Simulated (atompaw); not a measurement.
**What the settings do to the PAW (atompaw) potential of radium**

Base potential:

atompaw 4.2.0.5 input, output lines left out:

```
Ra 88
GGA-PBE scalarrelativistic loggrid 2001 logderivrange -5 5 251
7 7 6 4 0 0
7 1 0
6 2 0
0 0 0
c
c
c
c
c
v
v
c
c
c
c
v
v
c
c
c
v
c
2
3.00 2.40 2.85 2.85
n
n
y
2.7
n
custom rrkj gramschmidtortho sinc
bessel
2.85
2.35
3.00
3.00
3.00
3.00
```

Cutoffs, loose and tight: the cutoffs (Ry, on a coarse ladder) from which the occupation-weighted sum of valence levels, in a spherical-Bessel basis at the reference potential, stays within 10 and 1 mRy of its value at 400 Ry. They see the waves, projectors and local potential, not the compensation charge or the core. A dash means not determined.

```tsv
change	outcome	cutoff, loose	cutoff, tight	bound ghosts
base	generated	8 Ry	15 Ry	none
functional LDA (PW92)	generated	8 Ry	15 Ry	none
all radii scaled by about 0.92 (s 2.62, p 2.76, d 2.76 bohr); local potential bessel scheme, radius 2.62 bohr; augmentation sinc compensation charge, radius 2.20 bohr; PAW radius 2.76 bohr; waves and projectors: custom rrkj gramschmidtortho; core correction smooth core density matched at 2.62 bohr	failed: atompaw: The overlap operator has at least one negative eigenvalue!	–	–	–
augmentation sinc compensation charge, radius 2.40 bohr; PAW radius 3.00 bohr; waves and projectors: custom polynom vanderbiltortho	failed: atompaw: The overlap operator has at least one negative eigenvalue!	–	–	–
local potential ultrasoft scheme with l = 3 at 0 Ry, radius 2.85 bohr	generated	8 Ry	15 Ry	none
core correction smooth core density matched at 1.50 bohr	generated	8 Ry	15 Ry	none
local potential bessel scheme, radius 2.54 bohr	generated	8 Ry	15 Ry	none
```

Problem. What comes out with this change to the base: augmentation sinc compensation charge, radius 1.88 bohr; PAW radius 3.00 bohr; waves and projectors: custom rrkj gramschmidtortho?

Solution. outcome: generated, no UPF (negative core plus compensation charge); cutoff, loose: 8 Ry; cutoff, tight: 15 Ry; bound ghosts: none.

Problem. What comes out with this change to the base: wave 6p (bound): rc 3.00 bohr becomes 6p (bound): rc 2.38 bohr?

Solution. outcome: generated; cutoff, loose: 12 Ry; cutoff, tight: 18 Ry; bound ghosts: none.

Cost: 9 timed runs behind this (2 unconverged or failed) lasted 13 to 14 s of wall time each (median 13 s), on one thread (processor not recorded).
